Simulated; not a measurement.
Born–Oppenheimer molecular dynamics of C₃H₃BN₂ (9 atoms, charge 0, multiplicity 1). It starts from a relaxed structure.

Computed with an electronic-structure code, RKS PBE-D4/6-31G.

```json
{
 "ensemble": "NVE (velocity Verlet)",
 "time step": "1 fs",
 "steps asked": "150",
 "starting velocities drawn for": "500 K",
 "seed": "242320"
}
```

Frames 1 fs apart, positions in Å.

Velocities at 30.0 fs (Å/ps):

```
C 3.33 3.93 -8.74
B -5.74 4.68 -2.10
C 1.50 3.66 4.84
N -4.39 2.16 3.42
C 5.19 -7.15 -1.79
N -0.25 -8.10 3.45
H -3.52 -5.03 4.78
H 7.83 14.47 3.32
H 2.37 17.62 -13.21
```

```xyz
9
Properties=species:S:1:pos:R:3 time_fs=30.0 energy_less_start_eV=0.157 T=329
C -0.455 -0.463 0.986
B 0.158 0.135 -0.317
C 0.913 -0.683 -1.420
N 1.615 -1.183 -2.248
C -0.038 1.627 -0.444
N -0.312 2.776 -0.482
H -1.595 -0.535 0.934
H -0.074 -1.503 1.173
H -0.305 0.122 1.913
9
Properties=species:S:1:pos:R:3 time_fs=31.0 energy_less_start_eV=0.158 T=327
C -0.452 -0.460 0.977
B 0.152 0.140 -0.319
C 0.915 -0.679 -1.415
N 1.610 -1.181 -2.244
C -0.033 1.620 -0.446
N -0.312 2.768 -0.479
H -1.595 -0.540 0.938
H -0.068 -1.486 1.176
H -0.301 0.141 1.898
9
Properties=species:S:1:pos:R:3 time_fs=32.0 energy_less_start_eV=0.158 T=327
C -0.449 -0.457 0.969
B 0.147 0.143 -0.321
C 0.916 -0.675 -1.409
N 1.605 -1.179 -2.240
C -0.028 1.613 -0.448
N -0.313 2.761 -0.476
H -1.584 -0.544 0.938
H -0.064 -1.467 1.179
H -0.296 0.161 1.881
9
Properties=species:S:1:pos:R:3 time_fs=33.0 energy_less_start_eV=0.162 T=322
C -0.447 -0.456 0.962
B 0.142 0.146 -0.324
C 0.918 -0.670 -1.404
N 1.600 -1.176 -2.236
C -0.022 1.607 -0.451
N -0.313 2.754 -0.472
H -1.567 -0.547 0.936
H -0.061 -1.450 1.182
H -0.289 0.182 1.861
9
Properties=species:S:1:pos:R:3 time_fs=34.0 energy_less_start_eV=0.175 T=309
C -0.446 -0.454 0.956
B 0.137 0.147 -0.326
C 0.919 -0.664 -1.398
N 1.595 -1.174 -2.232
C -0.017 1.601 -0.454
N -0.313 2.748 -0.469
H -1.546 -0.551 0.931
H -0.057 -1.436 1.185
H -0.281 0.204 1.838
9
Properties=species:S:1:pos:R:3 time_fs=35.0 energy_less_start_eV=0.192 T=290
C -0.445 -0.453 0.950
B 0.133 0.147 -0.330
C 0.920 -0.659 -1.392
N 1.590 -1.172 -2.228
C -0.012 1.597 -0.458
N -0.314 2.741 -0.465
H -1.527 -0.553 0.923
H -0.050 -1.430 1.190
H -0.272 0.225 1.812
9
Properties=species:S:1:pos:R:3 time_fs=36.0 energy_less_start_eV=0.206 T=275
C -0.444 -0.452 0.945
B 0.130 0.145 -0.333
C 0.921 -0.653 -1.386
N 1.585 -1.170 -2.224
C -0.008 1.595 -0.462
N -0.314 2.736 -0.462
H -1.516 -0.556 0.913
H -0.041 -1.430 1.197
H -0.263 0.246 1.786
9
Properties=species:S:1:pos:R:3 time_fs=37.0 energy_less_start_eV=0.211 T=269
C -0.442 -0.451 0.941
B 0.128 0.142 -0.337
C 0.921 -0.646 -1.380
N 1.580 -1.168 -2.220
C -0.003 1.593 -0.467
N -0.314 2.731 -0.459
H -1.515 -0.559 0.901
H -0.031 -1.435 1.204
H -0.253 0.266 1.760
9
Properties=species:S:1:pos:R:3 time_fs=38.0 energy_less_start_eV=0.215 T=264
C -0.440 -0.451 0.938
B 0.126 0.137 -0.342
C 0.922 -0.640 -1.374
N 1.574 -1.167 -2.216
C 0.001 1.592 -0.472
N -0.315 2.726 -0.456
H -1.524 -0.563 0.888
H -0.020 -1.441 1.211
H -0.244 0.285 1.735
9
Properties=species:S:1:pos:R:3 time_fs=39.0 energy_less_start_eV=0.229 T=249
C -0.437 -0.451 0.936
B 0.126 0.131 -0.346
C 0.923 -0.633 -1.369
N 1.569 -1.165 -2.212
C 0.004 1.592 -0.477
N -0.315 2.723 -0.452
H -1.539 -0.567 0.874
H -0.010 -1.444 1.218
H -0.237 0.303 1.713
9
Properties=species:S:1:pos:R:3 time_fs=40.0 energy_less_start_eV=0.253 T=222
C -0.435 -0.452 0.934
B 0.126 0.125 -0.351
C 0.924 -0.627 -1.363
N 1.564 -1.163 -2.208
C 0.008 1.593 -0.482
N -0.316 2.721 -0.449
H -1.554 -0.570 0.861
H -0.003 -1.443 1.224
H -0.231 0.320 1.695
9
Properties=species:S:1:pos:R:3 time_fs=41.0 energy_less_start_eV=0.280 T=193
C -0.433 -0.454 0.933
B 0.126 0.118 -0.356
C 0.925 -0.621 -1.359
N 1.559 -1.162 -2.204
C 0.011 1.593 -0.488
N -0.316 2.720 -0.446
H -1.564 -0.572 0.850
H 0.002 -1.437 1.229
H -0.228 0.334 1.682
```

Of the whole run (150 fs, mean temperature of the second half 248 K): The conserved energy stayed within 0.33 meV per atom of its start (net change 0.22 meV per atom), so the integration is sound. The temperature averaged 0.50 of the 500 K drawn at the start: a run that starts near a minimum puts about half its kinetic energy into the potential. A run of 0.15 ps of so small a system gives no equilibrium averages. Limits of this set-up: no polarisation functions.

The run took 6.3 min on 1 thread of Arm Neoverse V1, with other jobs on the host, peak memory 0.11 GiB.
